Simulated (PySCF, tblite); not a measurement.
Isomers of C6H13OPSi. Computed values, GFN2-xTB/tblite, gas phase, harmonic and unscaled. Errors from tens to a few hundred cm⁻¹ against measured bands are possible. Modes of hydrogen on phosphorus and silicon can be 10 to 20 % off. One conformer each.

Electronic energies: PBE0/pcSseg-1 single points on the GFN2-xTB geometries (PySCF, gas phase).

| SMILES | electronic energy, lowest = 0 (kJ/mol) |
| --- | --- |
| C=C(CC)[Si@]1(P)CCO1 | 49.0 |
| COC1=C(C)CP([SiH3])C1 | 121.9 |
| C[SiH2]P1CCC(=O)CC1 | 0.0 |
| O=C1CCP(C[SiH3])CC1 | 43.3 |
| C=C[P@](=O)(C[SiH3])C1CC1 | 125.5 |
| CCC1=C([SiH3])C[P@H](=O)C1 | 51.3 |

How do GFN2-xTB zero-point energies change the relative energies?

```json
{"SMILES": "C[SiH2]P1CCC(=O)CC1", "ZPE (kJ/mol)": "455.7", "of it from modes above 1550 cm⁻¹": "233.0", "electronic (kJ/mol)": "0.0", "with ZPE, lowest = 0 (kJ/mol)": "0.0", "lowest mode (cm⁻¹)": "27", "rings": "1"}
{"SMILES": "O=C1CCP(C[SiH3])CC1", "ZPE (kJ/mol)": "448.9", "of it from modes above 1550 cm⁻¹": "227.7", "electronic (kJ/mol)": "43.3", "with ZPE, lowest = 0 (kJ/mol)": "36.5", "lowest mode (cm⁻¹)": "43", "rings": "1"}
{"SMILES": "C=C(CC)[Si@]1(P)CCO1", "ZPE (kJ/mol)": "459.2", "of it from modes above 1550 cm⁻¹": "236.8", "electronic (kJ/mol)": "49.0", "with ZPE, lowest = 0 (kJ/mol)": "52.5", "lowest mode (cm⁻¹)": "21", "rings": "1"}
{"SMILES": "CCC1=C([SiH3])C[P@H](=O)C1", "ZPE (kJ/mol)": "444.6", "of it from modes above 1550 cm⁻¹": "224.3", "electronic (kJ/mol)": "51.3", "with ZPE, lowest = 0 (kJ/mol)": "40.2", "lowest mode (cm⁻¹)": "42", "rings": "1"}
{"SMILES": "COC1=C(C)CP([SiH3])C1", "ZPE (kJ/mol)": "446.1", "of it from modes above 1550 cm⁻¹": "227.9", "electronic (kJ/mol)": "121.9", "with ZPE, lowest = 0 (kJ/mol)": "112.3", "lowest mode (cm⁻¹)": "47", "rings": "1"}
{"SMILES": "C=C[P@](=O)(C[SiH3])C1CC1", "ZPE (kJ/mol)": "441.5", "of it from modes above 1550 cm⁻¹": "233.5", "electronic (kJ/mol)": "125.5", "with ZPE, lowest = 0 (kJ/mol)": "111.3", "lowest mode (cm⁻¹)": "33", "rings": "1"}
```

The zero-point energies span 17.7 kJ/mol, from `C=C[P@](=O)(C[SiH3])C1CC1` to `C=C(CC)[Si@]1(P)CCO1`. The lowest isomer stays, but the order above it changes.

And how do the electronic energies of GFN2-xTB itself compare?

`C[SiH2]P1CCC(=O)CC1` 134.0; `O=C1CCP(C[SiH3])CC1` 134.3; `C=C(CC)[Si@]1(P)CCO1` 169.4; `CCC1=C([SiH3])C[P@H](=O)C1` 0.0; `COC1=C(C)CP([SiH3])C1` 136.9; `C=C[P@](=O)(C[SiH3])C1CC1` 115.3 kJ/mol, lowest = 0. Against the energies above, taken from the same isomer `C[SiH2]P1CCC(=O)CC1`, the largest difference is 185.3 kJ/mol.

What do entropy and thermal enthalpy add at 298.15 K and 1 bar (rigid rotor, harmonic oscillator, one conformer each)?

```tsv
SMILES	point group	symmetry number	S (J/(mol K))	H − H(0) (kJ/mol)	ZPE + H − H(0) − TS (kJ/mol)
C[SiH2]P1CCC(=O)CC1	C1	1	454.2	33.52	353.8
O=C1CCP(C[SiH3])CC1	C1	1	441.5	32.40	349.6
CCC1=C([SiH3])C[P@H](=O)C1	C1	1	448.4	33.36	344.3
COC1=C(C)CP([SiH3])C1	C1	1	460.2	35.21	344.1
C=C[P@](=O)(C[SiH3])C1CC1	C1	1	468.7	35.55	337.3
```

Not tabulated: `C=C(CC)[Si@]1(P)CCO1` (lowest mode only 21 cm⁻¹).

Wall times with 22 atoms in the input, where recorded: PBE0/pcSseg-1 NMR shielding in PySCF (6 runs), 44 s to 2.9 min each. They ran on one thread of Arm Neoverse V2 or Intel Xeon Platinum 8259CL (where recorded). The times give a sense of scale. Some hosts were shared, so the times are rough.
